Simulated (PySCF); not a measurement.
## Mayer bond orders and bond lengths

Compound: C6H12O.
Atom-mapped SMILES: `[CH2:1]=[CH:2][O:3][CH2:4][CH2:5][CH2:6][CH3:7]` (hydrogens: H8, H9 on C1; H10 on C2; H11, H12 on C4; H13, H14 on C5; H15, H16 on C6; H17, H18, H19 on C7)

Geometry (GFN2-xTB, Å), atoms numbered from 1 in this order:
```xyz
19
C6H12O angstrom
C      3.5128    0.0879   -0.1807
C      2.8634   -0.8391    0.5063
O      1.5332   -0.9737    0.7007
C      0.6806   -0.0152    0.1055
C     -0.7572   -0.3714    0.4641
C     -1.7528    0.6145   -0.1397
C     -3.1894    0.2543    0.2176
H      3.0245    0.8934   -0.6982
H      4.5840    0.0575   -0.2419
H      3.3833   -1.6393    1.0171
H      0.8146   -0.0216   -0.9854
H      0.9290    0.9887    0.4774
H     -0.9661   -1.3803    0.1043
H     -0.8530   -0.3800    1.5511
H     -1.5302    1.6206    0.2228
H     -1.6403    0.6212   -1.2261
H     -3.8818    0.9685   -0.2219
H     -3.4374   -0.7378   -0.1526
H     -3.3271    0.2612    1.2964
```

Bond orders from the PBE0/pcSseg-1 density (PySCF). One conformer (not necessarily the lowest) at the GFN2-xTB geometry, without solvent, vibrations or thermal averaging.

**Question.** How far do the computed orders between heavy atoms stray from the drawn ones?

**Answer.** The largest departure is 0.126, at O3–C4 (drawn single, 0.874). Drawn single, order below 0.88: O3–C4 (0.874).

**Question.** Set the Mayer orders of the bonds beside their lengths.

**Answer.** 
```csv
bond,drawn as,length (Å),Mayer order
C1–C2,double,1.324,1.880
C2–O3,single,1.351,1.070
O3–C4,single,1.414,0.874
C4–C5,single,1.524,1.049
C5–C6,single,1.526,1.025
C6–C7,single,1.523,1.070
C1–H8,single,1.075,0.948
C1–H9,single,1.073,0.951
C2–H10,single,1.082,0.973
C4–H11,single,1.099,0.936
C4–H12,single,1.099,0.936
C5–H13,single,1.091,0.947
C5–H14,single,1.091,0.947
C6–H15,single,1.092,0.949
C6–H16,single,1.092,0.949
C7–H17,single,1.087,0.968
C7–H18,single,1.088,0.967
C7–H19,single,1.088,0.967
```

By pair of heavy elements: C–C: lowest C5–C6 (1.025, 1.526 Å), highest C1–C2 (1.880, 1.324 Å). C–O: lowest O3–C4 (0.874, 1.414 Å), highest C2–O3 (1.070, 1.351 Å).

**Question.** Sum the orders of all bonds at each heavy atom with more than one neighbour and set the sums beside the valence in the SMILES.

**Answer.** C1 3.779 (drawn 4), C2 3.923 (drawn 4), O3 1.944 (drawn 2), C4 3.795 (drawn 4), C5 3.968 (drawn 4), C6 3.993 (drawn 4), C7 3.972 (drawn 4). Orders between atoms that aren't bonded are not in these sums.

For a closed shell the Mayer order of atoms A and B is Σ (PS)μν (PS)νμ over the basis functions μ on A and ν on B, with P the density and S the overlap matrix.

The run behind these numbers computed NMR shieldings as well. Hardware: one thread of an Arm Neoverse V1, no GPU, on a shared host. Cost: 40 s.
